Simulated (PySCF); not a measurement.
Several orderings of computed values.

Each SMILES stands for a single optimised conformer of the isolated species, non-relativistic unless stated. Electronic properties by PySCF.

Dipoles, sizes and rotational constants follow the conformer. The torsions of the flexible species, by atom-mapped SMILES:
- `[O:1]=[CH:2][O:3][CH:4]=[C:5]1[CH2:6][CH2:7]1`: O1–C2–O3–C4 0°, C2–O3–C4–C5 180°
- `[CH3:1][O:2][c:3]1[cH:4][cH:5][cH:6][o:7]1`: C1–O2–C3–C4 180°
- `[CH2:1]=[CH:2][C:3](=[O:4])[Cl:5]`: C1–C2–C3–O4 0°
- `[CH3:1][O:2][c:3]1[cH:4][cH:5][o:6][cH:7]1`: C1–O2–C3–C4 -178°
- `[O:1]=[C:2]([OH:3])[C@@H:4]1[CH:5]=[CH:6][CH2:7]1`: O1–C2–C4–C5 -109°, H–O3–C2–O1 1°
- `[CH:1]#[C:2][CH2:3][CH2:4][O:5][CH:6]=[O:7]`: C2–C3–C4–O5 61°, C3–C4–O5–C6 79°, C4–O5–C6–O7 1°

(1) Rank by HOMO–LUMO gap, highest first (CAM-B3LYP/def2-SVPD at GFN2-xTB geometries).
A. `O=COC=C1CC1`
B. `F[C@@H]1OC[C@@]12CO[C@@H]2F`
C. `C[SiH]([SiH3])[SiH3]`
D. `COc1ccoc1`
E. `COc1ccco1`
F. `C=CC(=O)Cl`

(2) Rank by lowest singlet excitation, highest first (TDDFT CAM-B3LYP/def2-SVPD at GFN2-xTB geometries).
A. `F[C@@H]1OC[C@@]12CO[C@@H]2F`
B. `COc1ccco1`
C. `C=CC(=O)Cl`
D. `COC1=COC=C1`
E. `O=COC=C1CC1`
F. `C[SiH]([SiH3])[SiH3]`

(3) By how much do the two ends of that ranking differ?

(4) Rank by HOMO energy, highest first (CAM-B3LYP/def2-SVPD at GFN2-xTB geometries).
A. `COc1ccco1`
B. `C=CC(=O)Cl`
C. `C[SiH]([SiH3])[SiH3]`
D. `COc1ccoc1`
E. `O=COC=C1CC1`

(5) Rank by dipole moment, highest first (CAM-B3LYP/def2-SVPD at GFN2-xTB geometries).
A. `c1(ccoc1)OC`
B. `C[SiH]([SiH3])[SiH3]`
C. `O=COC=C1CC1`
D. `C=CC(=O)Cl`

(6) Give the two extremes of that set in atomic units.

(7) Rank by smallest rotational constant, highest first (GFN2-xTB).
A. `C1[C@]2([C@@H](OC2)F)[C@H](O1)F`
B. `C=CC(=O)Cl`
C. `C(O)(=O)[C@@H]1C=CC1`
D. `C#CCCOC=O`

(8) Give the two extremes of that set in cm⁻¹.

(9) Rank by static isotropic polarisability, highest first (CAM-B3LYP/def2-SVPD at GFN2-xTB geometries).
A. `COc1ccoc1`
B. `C=CC(=O)Cl`
C. `C[SiH]([SiH3])[SiH3]`
D. `O=COC=C1CC1`

Answers

(1) B (11.25 eV), C (9.90 eV), A (9.18 eV), D (9.00 eV), F (8.76 eV), E (8.49 eV).

(2) A (7.95 eV), F (6.81 eV), D (6.06 eV), E (5.80 eV), B (5.70 eV), C (4.49 eV).

(3) By 3.46 eV, between `F[C@@H]1OC[C@@]12CO[C@@H]2F` and `C=CC(=O)Cl`.

(4) A (-7.15 eV), D (-7.65 eV), E (-8.67 eV), C (-9.34 eV), B (-10.09 eV).

(5) D (3.27 D), C (2.65 D), A (0.96 D), B (0.78 D).

(6) `C[SiH]([SiH3])[SiH3]`: 0.31 au; `C=CC(=O)Cl`: 1.29 au.

(7) B (2.091 GHz), C (1.889 GHz), D (1.481 GHz), A (1.304 GHz).

(8) `F[C@@H]1OC[C@@]12CO[C@@H]2F`: 0.0435 cm⁻¹; `C=CC(=O)Cl`: 0.0697 cm⁻¹.

(9) C (101.7 au), D (69.0 au), A (63.3 au), B (55.1 au).

Wall time of the runs: TDDFT CAM-B3LYP/def2-SVPD (6 runs, 8 to 15 atoms), 9.6 to 78 s each; TDDFT B3LYP/def2-SVPD (2 runs, 13 atoms), 21 to 30 s each. They ran on one thread of various Arm Neoverse and Intel Xeon processors (where recorded). This isn't a like-for-like benchmark. Some hosts were shared with other jobs.
